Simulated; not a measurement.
The seaborgium ion Sg6+, configuration [Rn] 5f14 (the NIST ground configuration). All-electron calculation, Dirac Kohn-Sham, PBE, spin-unpolarised, spherical densities, point nucleus. Program: a radial shooting solver on a logarithmic mesh with Libxc functionals.

Spin-orbit splittings of the eigenvalues, e(l+1/2) - e(l-1/2), with zeta = 2 splitting/(2l+1) and mean radii in bohr:

shell  occ.  splitting (eV)  zeta (eV)  <r> j=l-1/2  <r> j=l+1/2
2p        6            7997       5331      0.03519      0.04757
3p        6            1910       1273       0.1092       0.1313
3d       10           346.7      138.7       0.1122       0.1184
4p        6           531.9      354.6       0.2487       0.2898
4d       10           90.27      36.11       0.2821       0.2934
4f       14           25.90      7.400       0.2738       0.2791
5p        6           144.9      96.63       0.5178       0.6019
5d       10           20.97      8.389       0.6469       0.6739
5f       14           3.758      1.074       0.8414       0.8626
6p        6           26.93      17.95        1.159        1.375
6d        0           2.609      1.043        1.708        1.777

Cost: the run behind this took 0.17 s of wall time on one thread (processor not recorded).
